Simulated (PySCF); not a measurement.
PySCF input:

```python
from pyscf import gto, scf, dft

mol = gto.M(
    atom='''
    N    -1.06616376    0.26085306    0.21523175
    C     0.14270879   -0.03491586   -0.02880933
    O     1.21557910   -0.29740978   -0.24539496
    H    -1.63611033   -0.34254441    0.80947549
    H    -1.48162886    1.10534638   -0.18008208
    ''',
    basis='def2-tzvpd',
    charge=1,
    spin=0,
    verbose=4,
)

mf = dft.RKS(mol, xc='m062x').density_fit(auxbasis='def2-universal-jkfit')
mf.grids.level = 4
mf.conv_tol = 1e-9
mf.max_cycle = 100
mf.max_memory = 1500
mf.kernel()
if not mf.converged:
    mf = mf.newton()
    mf.kernel(mf.make_rdm1())
mf.analyze()
```

### Question
What final total energy does it print?

### Answer
-168.97030 Eh (M06-2X/def2-TZVPD).

It need not be the lowest isomer of its formula.
